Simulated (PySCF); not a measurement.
Compound: C3H8AlAs.
Bonds: C1–C2 (double), C2–C3, C3–As4, As4–Al5, C2–Al5. Hydrogens: H6, H7 on C1; H8, H9 on C3; H10, H11 on As4; H12, H13 on Al5.

Method used: PBE0-D3(BJ)/def2-SVP geometry optimisation, gas phase (PySCF).

(1) Give the optimised bond lengths and angles.

Results:

(1) 
```json
{"bond": "C1=C2", "length (pm)": "134.0", "order": "double"}
{"bond": "C2–C3", "length (pm)": "150.9", "order": "single"}
{"bond": "C3–As4", "length (pm)": "197.3", "order": "single"}
{"bond": "As4–Al5", "length (pm)": "279.6", "order": "single"}
{"bond": "C2–Al5", "length (pm)": "199.5", "order": "single"}
{"bond": "C1–H6", "length (pm)": "109.5", "order": "single"}
{"bond": "C1–H7", "length (pm)": "110.0", "order": "single"}
{"bond": "C3–H8", "length (pm)": "110.2", "order": "single"}
{"bond": "C3–H9", "length (pm)": "110.4", "order": "single"}
{"bond": "As4–H10", "length (pm)": "151.8", "order": "single"}
{"bond": "As4–H11", "length (pm)": "151.3", "order": "single"}
{"bond": "Al5–H12", "length (pm)": "159.2", "order": "single"}
{"bond": "Al5–H13", "length (pm)": "159.7", "order": "single"}
```

Orders are formal, as drawn. A selection of angles:
```json
{"angle": "C2–C1–H6", "degrees": "121.8"}
{"angle": "C2–C1–H7", "degrees": "122.3"}
{"angle": "H6–C1–H7", "degrees": "115.9"}
{"angle": "C1–C2–C3", "degrees": "122.1"}
{"angle": "C1–C2–Al5", "degrees": "128.8"}
{"angle": "C3–C2–Al5", "degrees": "108.3"}
{"angle": "C2–C3–As4", "degrees": "99.7"}
{"angle": "C2–C3–H8", "degrees": "116.0"}
{"angle": "C2–C3–H9", "degrees": "111.6"}
{"angle": "As4–C3–H8", "degrees": "114.6"}
{"angle": "As4–C3–H9", "degrees": "105.3"}
{"angle": "H8–C3–H9", "degrees": "109.0"}
{"angle": "C3–As4–Al5", "degrees": "71.2"}
{"angle": "C3–As4–H10", "degrees": "104.8"}
{"angle": "C3–As4–H11", "degrees": "100.2"}
{"angle": "Al5–As4–H10", "degrees": "141.9"}
{"angle": "Al5–As4–H11", "degrees": "120.6"}
{"angle": "H10–As4–H11", "degrees": "97.5"}
{"angle": "As4–Al5–H12", "degrees": "115.6"}
{"angle": "As4–Al5–H13", "degrees": "97.1"}
{"angle": "C2–Al5–As4", "degrees": "65.5"}
{"angle": "C2–Al5–H12", "degrees": "121.7"}
{"angle": "C2–Al5–H13", "degrees": "116.0"}
{"angle": "H12–Al5–H13", "degrees": "121.2"}
```

Torsions: C1–C2–C3–As4 -130° (anticlinal); C2–C3–As4–Al5 -27° (synperiplanar); C3–As4–Al5–C2 22° (synperiplanar); C1–C2–Al5–As4 140° (anticlinal). The mirror-image conformer, all signs reversed, is as good.

Of the pairs four or more bonds apart, H7···H8 is among the closest relative to their van der Waals radii: 2.51 Å, 105 % of the sum of Bondi's values. The 2 C–C bonds span 1.340 Å (C1=C2, drawn double) to 1.509 Å (C2–C3, drawn single), a spread of 0.169 Å. The 4-membered ring C2–C3–As4–Al5 has internal angles of 65.5° to 108.3° (sum 345°, against 360° for a flat polygon); it is puckered, 0.22 Å rms from its mean plane, widest ring torsion 40°. As4 (arsenic bonded to Al, C and 2 H) has angles from 71.2° to 141.9°. Al5 (aluminium bonded to As, C and 2 H) has angles from 65.5° to 121.7°.

Point group: C1 (no symmetry element, even within 0.4 Å). No frequency check. One conformer, not necessarily the lowest.

Run time: the PBE0-D3(BJ)/def2-SVP geometry optimisation behind this (13 atoms in its input) took 85 s of wall time on one thread of Arm Neoverse V1, with a peak memory of 0.52 GiB. The host was shared, so the time is rough.
